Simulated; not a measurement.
Rf2.4+, 101.6 electrons, occupied as [Ar] 3d10 4s(up 1, down 0.6) 4p6 4d10 4f14 5s2 5p6 5d10 5f14 6s2 6p6 7s2 (fractional occupations, a model configuration). All-electron calculation, scalar-relativistic Kohn-Sham, PBE, spin-polarised, spherical densities, point nucleus. Program: a radial shooting solver on a logarithmic mesh with Libxc functionals.

Normalised radial functions P(r) = r R(r), r in bohr:

r,6s down
0.0009002,0.1028
0.001048,0.1110
0.00122,0.1194
0.001432,0.1283
0.001667,0.1367
0.001956,0.1450
0.002277,0.1521
0.002672,0.1583
0.003111,0.1624
0.003621,0.1641
0.00425,0.1624
0.004947,0.1566
0.005806,0.1452
0.006759,0.1282
0.007869,0.1044
0.009234,0.0714
0.01075,0.0324
0.01261,-0.0159
0.01469,-0.0671
0.0171,-0.1200
0.02006,-0.1726
0.02336,-0.2126
0.02741,-0.2357
0.03191,-0.2310
0.03744,-0.1903
0.04359,-0.1149
0.05075,-0.0079
0.05955,0.1235
0.06933,0.2408
0.08136,0.3203
0.09472,0.3205
0.1103,0.2274
0.1294,0.0369
0.1506,-0.1874
0.1768,-0.3863
0.2058,-0.4538
0.2415,-0.3376
0.2811,-0.0615
0.3273,0.2858
0.3841,0.5742
0.4471,0.6375
0.5247,0.4189
0.6109,-0.0054
0.7111,-0.5003
0.8345,-0.9255
0.9715,-1.1300
1.14,-1.1138
1.327,-0.9331
1.545,-0.6786
1.813,-0.4181
2.111,-0.2281
2.477,-0.1022
2.884,-0.0401
3.384,-0.0121
3.94,-0.0031
4.587,-0.0006
5.382,-0.0001
6.266,0.0000
7.353,0.0000
8.56,0.0000

6s down: eigenvalue -103.16 eV, 5 radial nodes at r = 0.0120, 0.0513, 0.133, 0.289, 0.610 bohr, <r> = 1.13 bohr, 90 % of the charge inside 1.60 bohr.

Cost: the run behind this took 0.39 s (wall time) on one thread (processor not recorded).
